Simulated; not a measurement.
PBE against PBE0 for Ti(OH)3 (SMILES [OH][Ti]([OH])[OH]), multiplicity 2. Each level is taken at its own relaxed geometries (where no basis is named, def2-TZVP; DFT functionals carry a dispersion term only where D3 is named).

The structure compared is the lowest at PBE0 among those that both levels reach and that pass the checks made (modes over 15 cm⁻¹, clear bonding, no singlet with degenerate open orbitals and, where defined, T1 under 0.022 for singlets or 0.03 for open shells and <S²> within 0.1 of the pure value). Its geometry at PBE0:

```xyz
7

Ti     0.0000     0.0000     0.0001
O      1.5697    -0.1738    -0.8704
H      2.4452    -0.5437    -0.9483
O     -0.2810    -0.8955     1.5398
H     -0.8325    -1.1271     2.2826
O     -1.2886     1.0692    -0.6692
H     -1.6128     1.6708    -1.3345
```
Charge 0, spin multiplicity 2.

```tsv
quantity	PBE	PBE0	PBE − PBE0
mean O–H bond (Å)	0.967	0.954	+0.013
mean O–Ti bond (Å)	1.818	1.803	+0.014
highest mode (cm⁻¹)	3805	3988	-183
harmonic zero-point energy (kcal/mol)	22.93	23.62	-0.69
```

The ab initio and DFT runs are unrestricted. Only some starts were tried; other isomers or loose complexes may lie lower. Modes are matched by rank, not by symmetry. 

PBE0 is itself an approximate functional, so these are differences between two approximations. Differences are taken before rounding.
Like structures have the same bonds, angles within 12° and torsions within 30°; open shells and d-metal species must also agree within 0.045 Å and 12 % in the top mode, and such a diatomic may not be both longer by over 0.015 Å and stiffer by over 3 % at one level, to screen out the grossest mismatches of electronic state.
The multiplicity was held at 2; other spin states were not compared, and one may lie lower.
Bonds are judged by distance (1.2 times the sum of covalent radii, 1.32 for bridging hydrogen, 1.5 where pieces are held stiffly; atoms across a flat four-ring of two O, N, S or halogen bridges, and doubly bridged s-block atoms, are not joined).
